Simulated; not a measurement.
Values are calculated unless marked as measured or tabulated.
The mean radii <r> (bohr) of the occupied orbitals of an atom or ion are listed with their occupations. Level of theory: non-relativistic Kohn-Sham, PBE, spin-polarised, spherical densities, point nucleus (a radial shooting solver on a logarithmic mesh with Libxc functionals).

orbital  occ.      <r>
1s up       1  0.01575
1s down     1  0.01575
2s up       1  0.06577
2s down     1  0.06577
2p up       3  0.05544
2p down     3  0.05543
3s up       1   0.1612
3s down     1   0.1611
3p up       3   0.1525
3p down     3   0.1525
3d up       5   0.1319
3d down     5   0.1318
4s up       1   0.3161
4s down     1   0.3163
4p up       3   0.3113
4p down     3   0.3116
4d up       5   0.2983
4d down     2   0.2985

Name the element and its charge. Open shells, if any, are filled with parallel spins first.

Answer. Z = 96, curium, charge +53: Cm53+ in [Kr] 4d7. The 1s radius gives Z: for a bare nucleus <r> = 1.5/Z, 0.01562 bohr for Z = 96, and screening makes it slightly larger (0.01575 here). The occupations add up to 43, and the charge is Z minus that.

The calculation behind this took 0.14 s (wall time) on one thread (processor not recorded).
